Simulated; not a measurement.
Energy difference R1 → P1 + P2, each structure at its B3LYP-D3(BJ)/def2-TZVP stationary point, reached from a drawn start (curvature not checked).
R1, Cl4H3NTi (SMILES N.[Cl][Ti]([Cl])([Cl])[Cl]) (charge 0, multiplicity 1):
```xyz
9

Ti     0.0000     0.0000    -1.0017
N      0.0000     0.0000     1.3055
H      0.4451     0.8399     1.6612
H     -0.9499    -0.0344     1.6612
H      0.5048    -0.8054     1.6613
Cl    -0.0001     0.0000    -3.2138
Cl     2.2015     0.0767    -0.6913
Cl    -1.1672     1.8682    -0.6912
Cl    -1.0342    -1.9449    -0.6912
```
P1, Cl3H2NTi (SMILES [NH2][Ti]([Cl])([Cl])[Cl]) (charge 0, multiplicity 1):
```xyz
7

Ti    -0.393    -0.343    -0.416
N      0.714     0.568     0.757
H      1.658     0.861     0.537
H      0.435     0.875     1.680
Cl     0.898    -1.549    -1.719
Cl    -1.520     1.108    -1.638
Cl    -1.793    -1.519     0.799
```
P2, HCl (SMILES Cl) (charge 0, multiplicity 1, Z-matrix in Å and degrees):
```
Cl
H 1 1.2820
```

P less R. No zero-point or thermal terms; no spin–orbit coupling. One arrangement of each flexible species, with no search for the lowest. No counterpoise correction.

Cores are frozen in the correlated methods.

Programs: an electronic-structure code. Each number belongs to the level named beside it.

Total energies in hartree:

```tsv
structure	PBE/def2-TZVPPD	B3LYP/def2-TZVPPD	CCSD(T)/def2-SVPD
R1	-2746.189485	-2747.289260	-2743.199979
P1	-2285.509586	-2286.405289	-2283.018490
P2	-460.629111	-460.837754	-460.126545
```

Work out the reaction energy at each level in eV (1 hartree = 27.21139 eV), and say how far PBE/def2-TZVPPD lies from CCSD(T)/def2-SVPD.


- PBE/def2-TZVPPD: (-2285.509586) + (-460.629111) − (-2746.189485) = 0.050788 hartree = 1.382 eV
- B3LYP/def2-TZVPPD: (-2286.405289) + (-460.837754) − (-2747.289260) = 0.046217 hartree = 1.258 eV
- CCSD(T)/def2-SVPD: (-2283.018490) + (-460.126545) − (-2743.199979) = 0.054944 hartree = 1.495 eV
PBE/def2-TZVPPD less CCSD(T)/def2-SVPD: -0.113 eV. CCSD(T)/def2-SVPD is the level counted from, the highest shown, and no exact or measured value.
